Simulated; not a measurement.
Reactions of CH₅BClN (`CNBCl`).

Computed with an electronic-structure code on PBE0-D4/def2-TZVP structures; ΔE is electronic, products minus reactants. CCSD(T)/CBS is the MP2 limit (def2-TZVPP, def2-QZVPP) plus CCSD(T) − MP2 in def2-TZVPP, frozen cores. This one scheme is used for every species, atoms too. DFT in def2-TZVPP. Open shells (•) are unrestricted, without spin–orbit coupling. Spin–orbit coupling would lower the free atoms: a little for B, C, Cl. Bonds to Se are less sure, by a few kJ/mol each and by 10 to 20 or more in all where they break to atoms, as the def2 sets lack core-valence functions. Scalar relativity is left out up to krypton. Each species was taken in one conformer, which may not be the lowest.

| reaction | ωB97X-V (eV) | CCSD(T)/CBS(def2) (eV) |
| --- | --- | --- |
| `CNBCl` → B• + C• + Cl• + 5 H• + N• | 34.99 | 34.77 |
| `CNBCl` + `O[SiH2][SiH3]` → `[SiH3][SiH2]OBCl` + CH₃NH₂ | 0.05 | 0.06 |
| `CNBCl` + acetic acid → `CC(=O)OBCl` + CH₃NH₂ | 0.47 | 0.46 |
| `CNBCl` + silanol → `[SiH3]OBCl` + CH₃NH₂ | 0.04 | 0.05 |
| `CNBCl` + `CBF` → `CB(F)BCl` + CH₃NH₂ | 1.81 | 1.82 |
| `CNBCl` + `F[SiH]1CC1` → `C[C@@H]1C[Si@@H]1F` + `NBCl` | -0.29 | -0.32 |
| `CNBCl` → `BCl` + `C=N` | 2.90 | 2.82 |
| `CNBCl` + H₂ → `BNC` + HCl | 0.71 | 0.71 |
| `CNBCl` + `[SiH3][SeH]` → `[SiH3][Se]BCl` + CH₃NH₂ | 0.82 | 0.75 |
| `CNBCl` → `NBCl` + `[CH2]` (triplet) | 4.32 | 4.19 |

Largest T1 diagnostic: 0.015, for `CC(=O)O`.

Wall-clock times of runs on species here (2 to 12 atoms): PBE0-D4/def2-TZVPP single point (21 runs), 0.05 to 4.8 s each; PBE0-D4/def2-TZVP vibrational analysis (19 runs), 0.15 s to 4.6 min each. They ran on 2 to 4 threads of various AMD EPYC, Arm Neoverse and Intel Xeon processors (where recorded). Some hosts were shared with other jobs. The program was a development build.
